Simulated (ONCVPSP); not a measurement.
**Plane-wave convergence, ONCV potential for Kr (Z = 36)**

- Element: krypton
- Generator: ONCVPSP 4.0.1
- Type: optimised norm-conserving Vanderbilt (ONCV)
- Functional: PBE
- Relativity: scalar-relativistic
- Frozen core: [Ar] 3d10
- Valence charge: 8
- Reference configuration: 4s2 4p6
- Partial waves: 4s: rc 1.10 bohr, ncon 3, nbas 6, qcut 6.2 1/bohr, 2 projectors, debl 2.3 Ha; 4p: rc 1.35 bohr, ncon 4, nbas 8, qcut 6.9 1/bohr, 1 projector; d scattering state at 0.09 Ha: rc 1.25 bohr, ncon 3, nbas 6, qcut 6.4 1/bohr, 2 projectors, debl 2.4 Ha
- Local potential: polynomial inside 0.70 bohr (lpopt 3, dvloc0 4 Ha)
- Core correction: Teter function, parameters optimised by the program

**Question.** For each optimised wave give the share of its norm inside rc, the residual kinetic energy above qcut (Ha) and the cutoffs (Ha) for errors of 10, 1, 0.1 and 0.01 mHa per electron.

**Answer.**

| wave | norm inside rc | residual KE | 10 mHa | 1 mHa | 0.1 mHa | 0.01 mHa |
| --- | --- | --- | --- | --- | --- | --- |
| 4s | 0.188 | 2.0e-03 | 10.3 | 40.7 | 114.5 | not reached |
| s projector 2 | 0.095 | 1.7e-03 | 13.7 | 29.7 | 131.5 | 156.5 |
| 4p | 0.223 | 4.6e-05 | 8.1 | 14.8 | 19.5 | 102.7 |
| d projector 1 | 0.003 | 6.7e-04 | 2.1 | 17.2 | 78.1 | not reached |
| d projector 2 | 0.128 | 1.8e-01 | 107.5 | 167.6 | not reached | not reached |

The occupied waves need 41 Ha and 114 Ha for 1 and 0.1 mHa. Rows with under 1 % of the norm inside rc give no meaningful cutoff. The cutoffs count occupied waves only; projector 2 of the d channel, the hardest unoccupied one, needs 168 Ha at the loose tolerance. Note: ghosts flagged at negative energy: s at -142.3 eV, d at -43.6 eV; GHOST(+) flagged for p at 47.8 eV. A true bound ghost makes a file unfit for plane-wave use.

The ONCVPSP run behind this took 4.4 s of wall time on one thread (processor not recorded).
